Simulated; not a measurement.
`[SiH3][SiH2][N]1[CH2][AlH]1` + `O[SiH2]S` → `[SiH3][SiH2]O[SiH2]S` + `[CH2]1[NH][AlH]1`  (ligand exchange at the Si–N bond)

Calculated with an electronic-structure code (gas phase, PBE0-D4/def2-TZVP geometries, no zero-point term in ΔE). CBS: MP2 limit from def2 TZ/QZ plus the TZ coupled-cluster correction, frozen cores. Each species was taken in one conformer, which may not be the lowest.

```csv
species,CCSD(T)/CBS(def2) energy (Eh)
`[SiH3][SiH2][N]1[CH2][AlH]1`,-917.70805
`O[SiH2]S`,-764.50758
`[SiH3][SiH2]O[SiH2]S`,-1345.10495
`[CH2]1[NH][AlH]1`,-337.12157
```

(1) Work out ΔE.

Largest T1 diagnostic among the species: 0.015.

## Answers

(1) ΔE = (-1345.10495) + (-337.12157) − (-917.70805) − (-764.50758) = -0.01089 Eh = -6.8 kcal/mol.

In def2-TZVPP, CCSD(T) changes the Hartree–Fock value by +2.0 kcal/mol (the triples alone add +0.4 kcal/mol) and MP2 changes it by +2.7 kcal/mol.

Wall times of runs on species here: CCSD(T)/def2-TZVPP single point (4 runs), 11 s to 16 min each. They ran on 2 to 4 threads of various AMD EPYC and Arm Neoverse processors. Shared hosts; development build.
